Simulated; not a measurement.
Problem. These are the eigenvalues of the occupied orbitals of an atom or ion with whole-number occupations (hartree). All-electron calculation, Dirac Kohn-Sham, LDA (Slater exchange, Perdew-Zunger correlation), spin-unpolarised, spherical densities, point nucleus. Program: a radial shooting solver on a logarithmic mesh with Libxc functionals.

| orbital | eigenvalue |
|---|---|
| 1s1/2 | -4142.485 |
| 2s1/2 | -770.8287 |
| 2p1/2 | -743.0684 |
| 2p3/2 | -609.8944 |
| 3s1/2 | -194.1389 |
| 3p1/2 | -181.5323 |
| 3p3/2 | -150.9416 |
| 3d3/2 | -130.8893 |
| 3d5/2 | -124.6456 |
| 4s1/2 | -49.39256 |
| 4p1/2 | -43.74045 |
| 4p3/2 | -35.80099 |
| 4d3/2 | -26.77190 |
| 4d5/2 | -25.30794 |
| 4f5/2 | -13.44044 |
| 4f7/2 | -13.06302 |
| 5s1/2 | -11.24063 |
| 5p1/2 | -9.06501 |
| 5p3/2 | -7.20562 |
| 5d3/2 | -4.03007 |
| 5d5/2 | -3.75659 |
| 6s1/2 | -2.14359 |
| 6p1/2 | -1.52065 |
| 6p3/2 | -1.21574 |
| 5f5/2 | -0.56362 |
| 6d3/2 | -0.53191 |

Which element is it, and in what charge state? The configuration may be excited. Open shells, if any, fill j = l - 1/2 first.

Solution. Z = 91, protactinium, charge +2: Pa2+ in [Rn] 5f2 6d1. The list shows which subshells hold electrons but not how many an open one holds; the 1s level, -4142.5 hartree, gives Z - s = 91.0 by -(Z - s)^2/2, which with screening and relativity narrows Z to a few neighbours, and the depths of the outer levels then fix element, charge and occupations together.

Time and hardware: the run behind this took 0.23 s (wall time) on one thread (processor not recorded).
